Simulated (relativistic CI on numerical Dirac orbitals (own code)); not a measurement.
**Crystal-field levels of Cm5+, 5f5**

Calculated by Dirac-Coulomb-Breit CI, separate exchange-only KLI orbitals for each configuration, model QED (radiative potential, 1s self-energy scaled to tabulated hydrogen-like ionisation energies), valence Slater integrals scaled by 0.75, one configuration in a parametric crystal field (own radial code).

Field parameters in Wybourne normalisation; cubic f-shell fields have B⁴₄ = √(5/14) B⁴₀ and B⁶₄ = −√(7/2) B⁶₀. The field is a parameter set, without covalency.

S and J are read from ⟨S²⟩ = S(S + 1) and ⟨J²⟩ = J(J + 1) of each level; they are not fictitious spins.

Oh, B40 = -13120, B60 = -3900 cm⁻¹, the lowest 16 levels:

```csv
E (cm⁻¹),Degeneracy,Irrep,S,J
0.0,2,Γ7,1.92,2.73
1129,4,Γ8,2.15,2.69
5752,4,Γ8,2.26,3.47
5874,2,Γ7,2.23,3.67
7759,2,Γ6,2.28,3.28
8885,4,Γ8,2.20,3.71
9905,2,Γ7,2.10,3.26
10189,4,Γ8,2.15,4.17
10232,2,Γ6,2.24,3.55
11172,4,Γ8,2.17,4.14
11946,4,Γ8,2.13,3.84
12197,2,Γ6,2.05,5.84
13306,2,Γ7,2.15,5.54
13536,4,Γ8,1.83,6.37
13967,2,Γ6,1.72,5.98
14416,4,Γ8,2.09,4.80
```

Principal g values of the ground doublet: 0.71, 0.71, 0.71.

D3d, B20 = 450, B40 = -2580, B43 = 1930, B60 = 2950, B63 = -2820, B66 = -2590 cm⁻¹, the lowest 16 levels:

```csv
E (cm⁻¹),Degeneracy,Irrep,S,J
0.0,2,Γ5+Γ6,2.05,2.55
52.4,2,Γ4,2.07,2.55
260,2,Γ4,2.10,2.55
5011,2,Γ4,2.30,3.52
5526,2,Γ4,2.28,3.51
5766,2,Γ5+Γ6,2.28,3.51
6012,2,Γ4,2.29,3.50
9095,2,Γ5+Γ6,2.09,3.06
9147,2,Γ4,2.10,3.22
9290,2,Γ4,2.10,3.09
9466,2,Γ4,2.19,3.25
9494,2,Γ5+Γ6,2.21,3.15
9899,2,Γ4,2.26,4.05
10037,2,Γ4,2.26,4.04
10048,2,Γ5+Γ6,2.26,4.11
10330,2,Γ4,2.22,3.18
```

Principal g values of the ground doublet: 0.00, 0.00, 1.70.

The next free-ion level lies 5409 cm⁻¹ above the lowest; the field splits the ground level into components whose J stays near 5/2 as long as their spread is small against that gap.

Levels of this model without a field, named by their leading LS term (the scale mimics covalency, so terms lie below those of the real free ion): 6H°_5/2 0, 6H°_7/2 5409, 6F°_5/2 9260, 6F°_3/2 9770, 6H°_9/2 9804, 6F°_1/2 10597, 6H°_11/2 13125, 6F°_7/2 13971 cm⁻¹.
